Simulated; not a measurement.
Cf I, 98 electrons, occupied as [Rn] 5f10 7s2. All-electron calculation, scalar-relativistic Kohn-Sham, LDA (Slater exchange, Perdew-Wang correlation), spin-polarised, spherical densities, finite nucleus; open shells are filled with parallel spins first (spin-orbit coupling, left out, can overturn this in heavy ions); Fermi nuclear charge, rms radius 5.84 fm (estimated from 0.836 A^(1/3) + 0.57 fm); hard spherical wall at 2.5 bohr. Program: a radial shooting solver on a logarithmic mesh with Libxc functionals.

Normalised radial functions P(r) = r R(r), r in bohr:

| r | 6p up | 6p down | 5f up |
|---|---|---|---|
| 0.0005107 | 0.0011 | 0.0011 | 0.0000 |
| 0.0006704 | 0.0017 | 0.0017 | 0.0000 |
| 0.0008729 | 0.0026 | 0.0025 | 0.0000 |
| 0.001146 | 0.0039 | 0.0039 | 0.0000 |
| 0.001504 | 0.0060 | 0.0059 | 0.0000 |
| 0.001974 | 0.0092 | 0.0091 | 0.0000 |
| 0.00257 | 0.0138 | 0.0137 | 0.0000 |
| 0.003374 | 0.0208 | 0.0207 | 0.0000 |
| 0.004428 | 0.0312 | 0.0310 | 0.0000 |
| 0.005766 | 0.0457 | 0.0453 | 0.0000 |
| 0.007569 | 0.0663 | 0.0658 | 0.0001 |
| 0.009935 | 0.0935 | 0.0928 | 0.0002 |
| 0.01304 | 0.1268 | 0.1258 | 0.0005 |
| 0.01698 | 0.1610 | 0.1597 | 0.0013 |
| 0.02229 | 0.1888 | 0.1873 | 0.0032 |
| 0.02925 | 0.1921 | 0.1906 | 0.0079 |
| 0.03809 | 0.1508 | 0.1497 | 0.0183 |
| 0.05 | 0.0468 | 0.0464 | 0.0410 |
| 0.06563 | -0.1064 | -0.1056 | 0.0858 |
| 0.08615 | -0.2413 | -0.2394 | 0.1643 |
| 0.1122 | -0.2479 | -0.2460 | 0.2773 |
| 0.1472 | -0.0554 | -0.0549 | 0.4131 |
| 0.1933 | 0.2438 | 0.2420 | 0.5079 |
| 0.2517 | 0.3692 | 0.3663 | 0.4708 |
| 0.3303 | 0.1156 | 0.1144 | 0.2277 |
| 0.4336 | -0.3546 | -0.3522 | -0.1986 |
| 0.5691 | -0.5382 | -0.5336 | -0.6574 |
| 0.741 | -0.1609 | -0.1585 | -0.9482 |
| 0.9727 | 0.5268 | 0.5236 | -0.9989 |
| 1.277 | 0.9911 | 0.9872 | -0.8512 |
| 1.662 | 0.9568 | 0.9597 | -0.6039 |
| 2.182 | 0.4207 | 0.4257 | -0.2415 |

6p up: eigenvalue 10.028 eV, 4 radial nodes at r = 0.0547, 0.155, 0.354, 0.792 bohr, <r> = 1.44 bohr, 90 % of the charge inside 1.94 bohr. 6p down: eigenvalue 11.636 eV, 4 radial nodes at r = 0.0547, 0.155, 0.354, 0.792 bohr, <r> = 1.44 bohr, 90 % of the charge inside 1.94 bohr. 5f up: eigenvalue 31.144 eV, 1 radial node at r = 0.386 bohr, <r> = 1.10 bohr, 90 % of the charge inside 1.68 bohr.

Time and hardware: the calculation behind this took 0.39 s (wall time) on one thread (processor not recorded).
